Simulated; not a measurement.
Results of a calculation; reference values are marked as such.
The californium ion Cf5+, configuration [Rn] 5f7.

Level of theory: Dirac Kohn-Sham, relativistic LDA (MacDonald-Vosko exchange, VWN5 correlation), spin-unpolarised, spherical densities, finite nucleus; open shells fill j = l - 1/2 first; Fermi nuclear charge, rms radius 5.84 fm (estimated from 0.836 A^(1/3) + 0.57 fm) (a radial shooting solver on a logarithmic mesh with Libxc functionals).

Energy parts (eV):
part                       energy
total                  -897122.07
kinetic                1132720.55
electron-nucleus      -2344009.13
Hartree                 325971.55
exchange-correlation    -11805.05

Orbitals (lengths in bohr, moments of r in powers of bohr; r(90%) holds 90 % of the orbital's charge):
orbital,occ.,eigenvalue (eV),<r^2>,<r^4>,r(90%),small-component weight
1s1/2,2,-134067.8,0.0002205,1.420e-07,0.0233,1.47e-01
2s1/2,2,-25733.94,0.003209,0.00001860,0.0818,3.50e-02
2p1/2,2,-24910.85,0.002176,0.00001039,0.0704,3.52e-02
2p3/2,4,-19734.22,0.003330,0.00002183,0.0850,2.90e-02
3s1/2,2,-6680.074,0.02078,0.0006582,0.199,1.21e-02
3p1/2,2,-6296.514,0.01851,0.0005496,0.190,1.21e-02
3p3/2,4,-5082.293,0.02453,0.0009420,0.218,1.03e-02
3d3/2,4,-4475.895,0.01823,0.0005843,0.194,1.02e-02
3d5/2,6,-4237.280,0.01981,0.0006792,0.201,9.75e-03
4s1/2,2,-1810.791,0.09501,0.01292,0.415,4.53e-03
4p1/2,2,-1632.813,0.09382,0.01290,0.416,4.43e-03
4p3/2,4,-1305.636,0.1199,0.02087,0.469,3.71e-03
4d3/2,4,-1022.841,0.1171,0.02100,0.472,3.51e-03
4d5/2,6,-963.7212,0.1251,0.02388,0.487,3.34e-03
4f5/2,6,-589.2521,0.1142,0.02274,0.482,3.01e-03
4f7/2,8,-572.9663,0.1180,0.02418,0.489,2.94e-03
5s1/2,2,-463.3439,0.3905,0.2129,0.833,1.56e-03
5p1/2,2,-390.3332,0.4168,0.2467,0.866,1.46e-03
5p3/2,4,-306.2022,0.5321,0.4023,0.978,1.19e-03
5d3/2,4,-198.5518,0.6432,0.6165,1.09,9.89e-04
5d5/2,6,-185.8260,0.6895,0.7095,1.13,9.31e-04
5f5/2,6,-67.1016,1.267,2.863,1.60,5.39e-04
5f7/2,1,-65.1391,1.322,3.124,1.64,5.18e-04
6s1/2,2,-115.3920,1.766,4.382,1.78,4.11e-04
6p1/2,2,-92.2867,2.102,6.314,1.95,3.45e-04
6p3/2,4,-76.5343,2.744,10.70,2.23,2.67e-04

The highest occupied level is 5f7/2 at -65.139 eV. For comparison, the ionisation energy in NIST's Atomic Spectra Database is 75 eV (theoretical). In exact Kohn-Sham theory the highest level is minus the ionisation energy, but local and semilocal functionals leave it too shallow, through self-interaction and a potential that decays too fast; potentials with the right tail come closer. The density falls to 0.001 e/bohr^3 at r = 3.11 bohr. The electron density at the nucleus is 1.008e+07 e/bohr^3.

Beside tabulated values, note that spin-unpolarised runs miss the spin-polarisation part of the exchange energy of open shells.

Run time: the run behind this needed 0.2 s of wall time on one thread (processor not recorded).
